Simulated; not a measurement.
Species: C3H9N, charge 0, singlet. C3H9N (propan-1-amine, SMILES CCCN).
B3LYP-D3(BJ)/def2-TZVP minimum from the program:
```xyz
13

C      1.8431     0.2293     0.5044
C      0.5993     0.2521    -0.3786
C     -0.6393    -0.2745     0.3339
N     -1.7976    -0.2675    -0.5615
H      2.7147     0.6128    -0.0283
H      1.7062     0.8402     1.4000
H      2.0749    -0.7875     0.8306
H      0.7604    -0.3437    -1.2805
H      0.4070     1.2771    -0.7153
H     -0.7936     0.3064     1.2568
H     -0.4630    -1.3092     0.6423
H     -2.0270     0.6820    -0.8341
H     -2.6150    -0.6469    -0.0986
```
Charge 0, spin multiplicity 1.

Total energies in cc-pVDZ, 26 correlated electrons, 4 frozen orbitals. UHF or UKS for unpaired electrons; spin-orbit terms are left out. Correlated methods leave the cores frozen. No relativity.

| method | program | energy (Eh) | minus CCSDT(Q) (mEh) |
|---|---|---|---|
| HF | unnamed code | -173.29963 | 687.45 |
| MP2 | unnamed code | -173.91070 | 76.39 |
| CCSD | unnamed code | -173.96691 | 20.18 |
| CCSD(T) | unnamed code | -173.98506 | 2.03 |
| CCSDT(Q) | unnamed code | -173.98709 | 0.00 |

Rough core times of the program's runs on a shared machine: CCSD(T) under 20 s, CCSDT(Q) 2 h.
